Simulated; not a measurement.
All-electron atom: Lu I in [Kr] 4d10 4f14 5s2 5p5.5 5d1 6s2 5f0.5 (fractional occupations, a model configuration).

All-electron calculation, Dirac Kohn-Sham, exchange-only LDA, spin-unpolarised, spherical densities, finite nucleus; open shells fill j = l - 1/2 first; Fermi nuclear charge, rms radius 5.37 fm. Program: a radial shooting solver on a logarithmic mesh with Libxc functionals.

Energy parts (hartree):
| part | energy |
|---|---|
| total | -14562.5314 |
| kinetic | 16229.3032 |
| electron-nucleus | -36217.6156 |
| Hartree | 5711.4334 |
| exchange | -285.6524 |

Orbitals (lengths in bohr, moments of r in powers of bohr; <r^-3> diverges for s and p1/2):
\begin{tabular}{lrrrrrr}
orbital & occ. & eigenvalue (hartree) & <r^-3> & <r> & <r^2> & small-component weight \\ \hline
1s1/2 & 2 & -2318.564 & - & 0.01934 & 0.0005129 & 7.10e-02 \\
2s1/2 & 2 & -394.5944 & - & 0.08130 & 0.007872 & 1.60e-02 \\
2p1/2 & 2 & -376.8322 & - & 0.06743 & 0.005645 & 1.61e-02 \\
2p3/2 & 4 & -335.8130 & 14140 & 0.07504 & 0.006854 & 1.46e-02 \\
3s1/2 & 2 & -89.49678 & - & 0.2124 & 0.05170 & 5.20e-03 \\
3p1/2 & 2 & -81.60452 & - & 0.2021 & 0.04759 & 5.15e-03 \\
3p3/2 & 4 & -72.85875 & 3139 & 0.2164 & 0.05431 & 4.74e-03 \\
3d3/2 & 4 & -59.38496 & 539.4 & 0.1899 & 0.04239 & 4.63e-03 \\
3d5/2 & 6 & -57.47372 & 465.3 & 0.1943 & 0.04425 & 4.52e-03 \\
4s1/2 & 2 & -17.89704 & - & 0.4782 & 0.2586 & 1.70e-03 \\
4p1/2 & 2 & -14.68191 & - & 0.4851 & 0.2683 & 1.61e-03 \\
4p3/2 & 4 & -12.68433 & 716.4 & 0.5181 & 0.3058 & 1.45e-03 \\
4d3/2 & 4 & -7.38178 & 106.3 & 0.5412 & 0.3405 & 1.26e-03 \\
4d5/2 & 6 & -7.01715 & 89.80 & 0.5529 & 0.3552 & 1.22e-03 \\
4f5/2 & 6 & -0.52405 & 14.34 & 0.7132 & 0.6724 & 7.78e-04 \\
4f7/2 & 8 & -0.46790 & 13.63 & 0.7287 & 0.7065 & 7.57e-04 \\
5s1/2 & 2 & -2.37628 & - & 1.169 & 1.539 & 3.50e-04 \\
5p1/2 & 2 & -1.47999 & - & 1.309 & 1.950 & 2.78e-04 \\
5p3/2 & 3.5 & -1.22117 & 90.64 & 1.422 & 2.303 & 2.37e-04 \\
5d3/2 & 1 & -0.16989 & 4.589 & 2.458 & 7.419 & 8.20e-05 \\
5d5/2 & 0 & -0.15491 & 3.672 & 2.564 & 8.091 & 7.53e-05 \\
5f5/2 & 0.5 & -0.00441 & 0.00005142 & 33.23 & 1194 & 2.33e-07 \\
5f7/2 & 0 & -0.00441 & 0.00005173 & 33.23 & 1194 & 2.33e-07 \\
6s1/2 & 2 & -0.24512 & - & 3.417 & 13.25 & 4.12e-05 \\
6p1/2 & 0 & -0.11262 & - & 4.481 & 23.05 & 2.33e-05 \\
6p3/2 & 0 & -0.09550 & 6.045 & 4.869 & 27.21 & 2.00e-05 \\
6d3/2 & 0 & -0.01001 & 0.02713 & 22.17 & 565.6 & 8.24e-07 \\
6d5/2 & 0 & -0.00992 & 0.02224 & 22.51 & 580.6 & 7.78e-07 \\
7s1/2 & 0 & -0.03041 & - & 10.62 & 130.8 & 5.17e-06 \\
\end{tabular}

The highest occupied level is 5f5/2 at -0.120 eV. The configuration is held as typed, so some empty levels lie below it. The electron density at the nucleus is 1.107e+06 e/bohr^3. Summed over all electrons, <r^2> = 662.5 bohr^2, which gives a Langevin (diamagnetic) susceptibility term of -525 x 10^-6 cm^3/mol. The density falls to 0.001 e/bohr^3 at r = 4.85 bohr.

Cost: the calculation behind this took 0.31 s of wall time on one thread (processor not recorded).
